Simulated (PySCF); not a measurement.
Two-component Hartree-Fock for Mt⁹²⁺ (meitnerium, charge +92)

Start: [Ne] 3s2 3p5; 3p1/2 filled at m_j = -1/2, +1/2; 3p3/2 filled at m_j = -1/2, +1/2, +3/2. Calculated with PySCF 2.14 in an even-tempered Gaussian basis (17 s from 44 bohr⁻², ratio 2.4; 15 p from 57 bohr⁻², ratio 2.4; 4 d from 190 bohr⁻², ratio 2.6; 4 f from 290 bohr⁻², ratio 2.6): generalised Hartree-Fock with the X2C-1e Hamiltonian and a Gaussian nucleus; one run each with spin-orbit coupling (SO) switched off, then screened by Boettger's factors.

```
spinor shell  electrons  ε, spin-free (eV)  ε, screened SO (eV)  weight of nominal j (screened SO)  rms radius, screened SO (bohr)
       1s1/2          2          -188116.2            -187862.8                              1.000                          0.0114
       2s1/2          2           -45186.8             -45105.0                              1.000                          0.0463
       2p1/2          2           -36890.5             -44129.2                              1.000                          0.0379
       3s1/2          2           -17709.2             -17684.1                              1.000                           0.115
       3p1/2          2           -15360.6             -17298.0                              1.000                           0.107
       3p3/2          3           -15360.6             -14747.2                              1.000                           0.127
```

**Question.** Where does 2p3/2 lie, and what is the 2p spin-orbit splitting (screened SO)?

**Answer.** At -34715.6 eV, 9413.5 eV above 2p1/2.

```json
{"quantity": "E (hartree)", "spin-free": "-31503.19142", "screened SO": "-31806.82743"}
{"quantity": "M_J", "spin-free": "3/2", "screened SO": "3/2"}
{"quantity": "⟨J²⟩", "spin-free": "3.750", "screened SO": "3.750"}
{"quantity": "⟨L²⟩", "spin-free": "2.000", "screened SO": "2.305"}
{"quantity": "⟨S²⟩", "spin-free": "0.750", "screened SO": "1.055"}
```

Each row is a mean over spinors that exchange with the open shell spreads, by up to 45.336 eV (3s1/2).

Breit and QED terms are absent; they matter most for the inner s and p1/2 levels.

Densities and radii are taken from the X2C orbitals without a picture-change correction, which distorts them close to the nucleus.

Without spin-orbit coupling the j labels of p, d and f shells carry no meaning; the spin-free column gives the mean over the occupied spinors of each nl shell.

Time and hardware: two timed runs behind this needed 4.7 s of wall time each, on one thread of Arm Neoverse V1. The hosts were shared with other jobs, which can slow a run. Work shared with other runs, such as the integrals, isn't counted.
